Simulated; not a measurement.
A rate constant, worked out

An elementary step of SiHBrF2, singlet (SiHBrF₂ ([F][SiH]([F])[Br]) → SiF₂ + HBr; Si–Br, Si–H broken or loosened, Br–H formed or tightened). The start structure is the reactant molecule, and the electronic barrier above it is 3.146 eV by CCSD(T) at an estimated basis limit (MP2 extrapolated from triple and quadruple zeta, plus CCSD(T) − MP2 in triple zeta). Program: an electronic-structure code. Basis: def2-TZVPP and def2-QZVPP. Cores are frozen in the correlated methods. Filled d shells of the heavier atoms are correlated. The def2 sets are not built for correlating such inner shells, so the correlated values are less sure here. Extrapolation: Hartree–Fock as exp(−7.88 √X), correlation as X^−2.97. Harmonic wavenumbers at PBE0-D4/def2-TZVP, in cm⁻¹:

Start: 199, 237, 348, 468, 821, 821, 895, 981, 2327.

Saddle: 791i, 120, 130, 323, 482, 612, 889, 952, 1548.

Q: Work out the transition-state-theory rate constant at 700 K from these numbers alone (harmonic vibrations; rotation, path degeneracy and anharmonicity left out), and the Wigner tunnelling factor. Use 1 cm⁻¹ = 1.2398 × 10⁻⁴ eV and k_B = 8.617 × 10⁻⁵ eV/K.

A: Zero-point energies, half the sums: start 7097/2 cm⁻¹ = 0.4400 eV; saddle, real modes only, 5056/2 cm⁻¹ = 0.3134 eV.
Barrier with zero-point energy: 3.146 + 0.3134 − 0.4400 = 3.0194 eV.
k_BT = 0.06032 eV, so the barrier is 50.06 k_BT.
Vibrational partition functions from the zero-point level, ln q = −Σ ln(1 − exp(−hν/k_BT)): start 3.931, saddle 4.863.
k = (k_BT/h) exp(ln q‡ − ln q) exp(−E0/k_BT), with log₁₀(k_BT/h in s⁻¹) = 13.16: log₁₀ k = 13.16 + (0.932 − 50.06)/2.3026 = -8.18, so k ≈ 7 × 10^(-9) s⁻¹.
Wigner factor: 1 + (hν‡/k_BT)²/24 = 1 + (1.63)²/24 = 1.11. A change of 1 kcal/mol (0.043 eV) in the barrier would change k by a factor of 2.1 at this temperature.

The T1 diagnostic stays at or below 0.013. The restricted Hartree–Fock reference is unstable towards an unrestricted one at one or more of these structures.

Losses and insertions of silylenes and their heavier kin drive the gas-phase chemistry of silicon and germanium vapour deposition.

Labels in which every atom is bracketed show which atoms are joined, not bond orders.

For scale, one of the runs: CCSD(T)/def2-TZVPP, 166 basis functions, launched by `dft run in.yaml --threads 4 --pin off --events-out ev --progress --plain --max-ram 9574MiB`. Hardware: 4 CPU threads of an Arm Neoverse V1, shared host. Wall time 39 s; peak host memory 1.4 GiB.
